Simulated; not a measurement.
Two members of one family (Oligo(furan)), computed with an electronic-structure code in the gas phase. Binding counts from free atoms in the multiplicity of their measured ground term, without zero-point energy. Sets without diffuse functions give affinities that are too small. A dash marks a value that wasn't run or was left out as unsound. The structures are stationary points that may keep the symmetry of their start. Remarks come from the PBE and PBE0 runs and from stability tests at other levels; not every state was tested. A HOMO above zero means that the electron is unbound at that level and held by the basis, or that self-interaction error raises the level; the energy of removing that electron tells which.

First: c1coc(-c2ccc(-c3ccc(-c4ccc(-c5ccc(-c6ccc(-c7ccco7)o6)o5)o4)o3)o2)c1 (singlet, charge 0, PBE-D4/def2-SVP geometry).

Cartesian coordinates in Å:
```
C -9.767 -2.224 5.224
C -10.328 -3.010 4.243
O -9.481 -3.128 3.181
C -8.354 -2.407 3.481
C -7.315 -2.391 2.492
C -7.198 -2.975 1.238
C -5.924 -2.593 0.734
C -5.338 -1.799 1.712
C -4.078 -1.125 1.793
C -3.487 -0.330 2.769
C -2.213 0.048 2.261
C -2.101 -0.537 1.006
C -1.071 -0.530 0.014
C -0.960 -1.116 -1.243
C 0.312 -0.740 -1.751
C 0.906 0.056 -0.777
C 2.167 0.726 -0.701
C 2.762 1.522 0.271
C 4.034 1.897 -0.240
C 4.143 1.310 -1.495
C 5.169 1.315 -2.492
C 5.272 0.725 -3.746
C 6.544 1.100 -4.262
C 7.141 1.894 -3.293
C 8.409 2.564 -3.229
C 9.015 3.361 -2.268
C 10.290 3.725 -2.806
C 10.372 3.131 -4.044
O 9.237 2.425 -4.312
O 6.307 2.028 -2.215
O 3.006 0.597 -1.777
O 0.064 0.184 0.298
O -3.235 -1.253 0.720
O -6.184 -1.675 2.783
C -8.483 -1.828 4.735
H -10.222 -1.959 6.184
H -11.282 -3.538 4.150
H -7.955 -3.603 0.755
H -5.473 -2.860 -0.226
H -3.935 -0.063 3.731
H -1.457 0.674 2.744
H -1.719 -1.742 -1.724
H 0.758 -1.008 -2.714
H 2.318 1.791 1.235
H 4.794 2.522 0.240
H 4.511 0.100 -4.221
H 6.988 0.830 -5.226
H 8.586 3.641 -1.302
H 11.054 4.352 -2.333
H 11.137 3.115 -4.827
H -7.737 -1.199 5.230
```

| level | HOMO (eV) | LUMO (eV) | gap (eV) | vertical IE (eV) | vertical EA (eV) | vertical triplet (eV) | binding per atom (eV) |
| --- | --- | --- | --- | --- | --- | --- | --- |
| PBE-D4/def2-SVP | -4.17 | -2.46 | 1.72 | 5.59 | 1.11 | 1.61 | 5.73 |
| r2SCAN-D4/def2-SVP | -4.32 | -2.50 | 1.82 | – | – | – | 5.50 |
| PBE0-D4/def2-SVP | -4.92 | -1.91 | 3.01 | 5.90 | 0.99 | 1.89 | 5.56 |

Remarks: HOMO above zero (-1 doublet).

Second: c1coc(-c2ccc(-c3ccc(-c4ccc(-c5ccc(-c6ccc(-c7ccc(-c8ccco8)o7)o6)o5)o4)o3)o2)c1 (singlet, charge 0, PBE-D4/def2-SVP geometry).

```xyz
58

C     8.565    1.617   -6.663
C     9.889    1.855   -6.370
O    10.082    1.879   -5.020
C     8.866    1.652   -4.434
C     8.827    1.634   -2.998
C     9.800    1.803   -2.023
C     9.139    1.672   -0.771
C     7.799    1.429   -1.056
C     6.656    1.214   -0.217
C     6.504    1.174    1.166
C     5.129    0.921    1.414
C     4.518    0.821    0.169
C     3.168    0.578   -0.237
C     2.554    0.477   -1.481
C     1.179    0.224   -1.230
C     1.031    0.186    0.153
C    -0.091   -0.026    1.014
C    -0.221   -0.061    2.399
C    -1.593   -0.313    2.667
C    -2.222   -0.418    1.431
C    -3.581   -0.661    1.056
C    -4.231   -0.770   -0.169
C    -5.600   -1.021    0.122
C    -5.707   -1.052    1.508
C    -6.802   -1.259    2.405
C    -6.890   -1.287    3.792
C    -8.255   -1.537    4.102
C    -8.920   -1.648    2.888
C   -10.291   -1.895    2.547
C   -10.965   -2.008    1.340
C   -12.334   -2.257    1.672
C   -12.399   -2.283    3.047
O   -11.166   -2.064    3.588
O    -8.038   -1.479    1.854
O    -4.480   -0.833    2.076
O    -1.309   -0.243    0.424
O     2.242    0.401    0.758
O     5.446    0.998   -0.822
O     7.612    1.407   -2.413
C     7.894    1.482   -5.407
H     8.124    1.545   -7.663
H    10.780    2.022   -6.982
H    10.861    1.999   -2.204
H     9.583    1.744    0.227
H     7.299    1.312    1.906
H     4.628    0.822    2.383
H     3.056    0.578   -2.448
H     0.376    0.084   -1.961
H     0.591    0.080    3.118
H    -2.083   -0.410    3.641
H    -3.759   -0.676   -1.153
H    -6.422   -1.165   -0.585
H    -6.057   -1.141    4.487
H    -8.715   -1.631    5.091
H   -10.518   -1.918    0.345
H   -13.170   -2.403    0.979
H   -13.212   -2.437    3.763
H     6.833    1.287   -5.225
```

Q: What does the change do? Estimate second minus first.

A: 
```tsv
level	Δ HOMO (eV)	Δ LUMO (eV)	Δ gap (eV)	Δ vertical IE (eV)	Δ vertical EA (eV)	Δ vertical triplet (eV)	Δ binding per atom (eV)
PBE-D4/def2-SVP	0.04	-0.04	-0.08	-0.13	0.13	-0.06	0.02
r2SCAN-D4/def2-SVP	0.04	-0.04	-0.08	–	–	–	0.01
PBE0-D4/def2-SVP	0.05	-0.05	-0.10	-0.11	0.10	-0.03	0.02
```

Remarks: HOMO above zero (-1 doublet).

Wall-clock times with 51 to 58 atoms in the input: r2SCAN-D4/def2-SVP single point (2 runs), 4.4 to 9.5 s each; PBE-D4/def2-SVP single point (8 runs), 4.3 to 14 s each; PBE0-D4/def2-SVP single point (8 runs), 4.9 to 26 s each; PBE-D4/def2-SVP relaxation (2 runs), 12 to 65 s each. They ran on one NVIDIA H100 GPU, with 2 threads of AMD EPYC 7R13. Launch command of the longest: `dft run in.yaml --threads 2 --pin off --events-out ev --progress --plain --max-ram 32768MiB --backend cuda --devices 0, --max-vram 18GiB`. Each time covers all that its run computed. The hosts and some GPUs were shared, so the times are rough. The program was a development build.
